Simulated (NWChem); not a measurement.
|  | SMILES | formula | geometry optimised at |
|---|---|---|---|
| A | [MgH][Cl] | MgHCl | B3LYP/6-31G* (spherical d) |
| B | [Mg]([F])[F] | MgF2 | B3LYP/6-31G* (spherical d) |
| C | [Cl][Cr](=[O])([Cl])=[O] | CrO2Cl2 | B3LYP/6-31G* (spherical d) |
| D | [Si](N(C)C)O | C2H7NOSi, singlet | PBE0/def2-SVP |

Question: Rank by static isotropic polarisability, lowest first, as NWChem gives it at PBE0/aug-cc-pVDZ. Flexible species stand in one conformer each, which need not be the lowest.

Answer: B (16.4 bohr³), A (41.6 bohr³), C (68.7 bohr³), D (71.7 bohr³)
